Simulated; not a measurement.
Cartesian coordinates (Å):
```xyz
7

B     -0.0344    -1.1058     0.0013
C     -1.2426    -0.3697    -0.0322
B     -0.1066     0.6151    -0.0040
B      1.3293    -0.3707     0.0359
H     -2.3174    -0.3591    -0.0606
H     -0.1249     1.8046    -0.0069
H      2.4967    -0.2144     0.0666
```
Charge 0, spin multiplicity 1.

All values below come from an electronic-structure code with frozen-core CCSD(T)/cc-pVTZ // PBE0-D3(BJ)/def2-TZVP.

```json
{
  "HF energy": "-113.60261 Ha",
  "MP2 correlation energy": "-0.44331 Ha"
}
```

Estimate the CCSD correlation energy, the (T) correction, the total energy and the T1 diagnostic.


```
Property                         Value
-----------------------  -------------
CCSD correlation energy    -0.47068 Ha
(T) correction             -0.02638 Ha
CCSD(T) total energy     -114.09967 Ha
T1 diagnostic                    0.016
```
